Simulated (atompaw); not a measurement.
## iron (Fe): PAW (atompaw) pseudisation with LDA (PW92), scalar-relativistic reference atom.

atompaw 4.2.0.5 was run on this input:

```
Fe 26
LDA-PW scalarrelativistic loggrid 1500 logderivrange -6 5 276
4 4 3 0 0 0
4 1 0
3 2 6
0 0 0
c
c
c
v
c
v
v
v
2
2.90 2.25 2.50 2.65
y
2.95
n
n
y
2.2
n
custom polynom gramschmidtortho sinc
3 0 ultrasoft
2.90
2.90
1.00
2.90
1.45
1.45
PWSCFOUT
UPFDX 0.0125d0 UPFXMIN -7.d0 UPFZMESH 26.d0
END
```

Command:

```bash
atompaw < Fe.input > Fe.log
```

The program printed (summary file):

```
Completed calculations for Fe (AE)

 Exchange-correlation type: LDA, Perdew-Wang correlation

 Radial integration grid is logarithmic
 r0 =   3.1899155E-04 h =   8.2937802E-03   n =      1500 rmax =   8.0000000E+01

 Scalar relativistic calculation

 AEatom converged in  44 iterations
   nz     =  26.00
   delta  =       3.233810214846E-15

 All Electron Orbital energies:
  n  l      occupancy      energy
  1  0      2.0000000E+00 -5.1326067E+02
  2  0      2.0000000E+00 -6.0113845E+01
  3  0      2.0000000E+00 -6.8731994E+00
  4  0      2.0000000E+00 -4.0292829E-01
  2  1      6.0000000E+00 -5.1301256E+01
  3  1      6.0000000E+00 -4.4047736E+00
  4  1      0.0000000E+00 -1.0517665E-01
  3  2      6.0000000E+00 -5.6980485E-01

 Total energy
   Total                    :    -2540.37814544585217

 ---
 Completed calculations for Fe (SC)

 Exchange-correlation type: LDA, Perdew-Wang correlation

 Radial integration grid is logarithmic
 r0 =   3.1899155E-04 h =   8.2937802E-03   n =      1500 rmax =   8.0000000E+01

 Scalar relativistic calculation

 SCatom converged in   4 iterations
   nz     =  26.00
   delta  =       9.958645496555E-17

 Valence Electron Orbital energies:
  n  l      occupancy      energy
   4  0      2.0000000E+00 -4.0292829E-01
   3  1      6.0000000E+00 -4.4047736E+00
   4  1      0.0000000E+00 -1.0517665E-01
   3  2      6.0000000E+00 -5.6980484E-01

 Total energy
   Total                    :    -2540.37814544257844
   Valence                  :     -259.95632971757533

 PAW parameters:
       lmax =            2
         rc =    2.9232709926001954
        irc =         1101
   rc_shape =    2.2604502334777039
    rc_vloc =    2.5178304004832941
    rc_core =    2.6683523539720055
   Vloc: Non norm-conserving form with l= 3;e=   0.0000E+00
   Projector type: polynomial pseudization + Gram-Schmidt ortho.
   Sinc^2 compensation charge shape zeroed at   2.2605E+00

 Number of basis functions     6
 No.   n  nodes  l      Energy         Cp coeff         Occ
  1    4    3    0   -0.4029283E+00  0.1000000E+01  0.2000000E+01
  2  999    4    0    0.2950000E+01  0.8750452E-01  0.0000000E+00
  3    3    1    1   -0.4404774E+01  0.1000000E+01  0.6000000E+01
  4    4    2    1   -0.1051767E+00  0.8343024E+00  0.0000000E+00
  5    3    0    2   -0.5698048E+00  0.1000000E+01  0.6000000E+01
  6  999    1    2    0.2200000E+01  0.3024004E-01  0.0000000E+00

 Eigenvalues of overlap operator (in the basis of projectors):
    1        2.41413060E-02
    2        6.64100882E-01
    3        7.58387201E-01
    4        1.67844628E+00
    5        4.21791450E+01
    6        7.59178192E+01

 Orbital leakage outside PAW augmentation regions
   orb  is_core?  %out_of_sphere
   1 0    T           0.00
   2 0    T           0.00
   3 0    T           0.00
   4 0    F          44.97
   2 1    T           0.00
   3 1    F           0.02
   4 1    F          75.80
   3 2    F           2.43

 Summary of PAW energies
   Total valence energy     :   -259.95633159356470
   Smooth energy            :     53.06371781444020
   One center               :   -313.02004940800492
   Smooth kinetic           :     71.63237267914558
   Vloc energy              :     -4.89234183044544
   Smooth exch-corr         :    -15.08145670320740
   One-center xc            :    -91.39667419598644
```

The run took about 13 s on one core of a shared server CPU.
